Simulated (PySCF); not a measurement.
# Computed vibrations of [Cm(H2O)]3+

[Cm(H2O)]3+ (octet). PySCF 2.14.0, UKS PBE0, Cm Stuttgart RSC 1997 with ECP60, O def2-SVP, H def2-SVP; non-relativistic Hamiltonian with scalar-relativistic core potentials where named; density fitting; no spin-orbit coupling. Central differences of gradients.

```xyz
4

Cm    0.0000    0.0000   -0.1557
O     0.0000    0.0000    2.0665
H     0.7825    0.0000    2.6913
H    -0.7825    0.0000    2.6913
```

Run from Python with OMP_NUM_THREADS=4. Where DIIS fails, smearing, a level shift and second-order steps follow.
It took 44 s on 4 threads of Arm Neoverse V1, with other jobs on the host.

(1) What are the harmonic wavenumbers and infrared intensities?

(2) Is this a minimum?

Open shells may have lower solutions than the one found.

## Answers

(1) Modes are labelled in C2v; negative numbers are unstable modes, those under 60 cm⁻¹ near the noise; a finer grid moves soft modes by up to 10 cm⁻¹.
```json
{"cm⁻¹": "456", "km/mol": "19.3", "symmetry": "a1"}
{"cm⁻¹": "686", "km/mol": "78.1", "symmetry": "b2"}
{"cm⁻¹": "725", "km/mol": "409.6", "symmetry": "b1"}
{"cm⁻¹": "1648", "km/mol": "164.3", "symmetry": "a1"}
{"cm⁻¹": "3397", "km/mol": "829.9", "symmetry": "a1"}
{"cm⁻¹": "3416", "km/mol": "566.0", "symmetry": "b2"}
```

(2) Yes. Ideal gas at 298.15 K and 1 bar: S = 282.5 J/(mol K), Cp = 45.9 J/(mol K), H − H(0 K) = 11.2 kJ/mol (rigid rotor, harmonic modes, spin degeneracy alone).
